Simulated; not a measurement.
Results of a calculation; reference values are marked as such.
Q: Coulomb parameter of the 4d shell of the molybdenum ion Mo+ in the model configuration [Kr] 4d3 5p2, as a second difference U = [E(n + 0.25) + E(n - 0.25) - 2 E(n)] / (0.25)^2 with all orbitals relaxed. "Bare": the charge of the atom changes with n. "Screened": the 5p shell takes up the change at fixed total charge, which measures U(4d,4d) + U(5p,5p) - 2 U(4d,5p). Level of theory: scalar-relativistic Kohn-Sham, PBE, spin-unpolarised, spherical densities, point nucleus (a radial shooting solver on a logarithmic mesh with Libxc functionals). Estimate both.

A: U(bare) = 10.485 eV, U(screened by 5p) = 2.399 eV, against the Slater integral F0(4d,4d) = 14.755 eV with frozen orbitals.

Run times: 5 timed runs behind this took 0.08 to 0.09 s of wall time each (median 0.09 s), on one thread (processor not recorded).
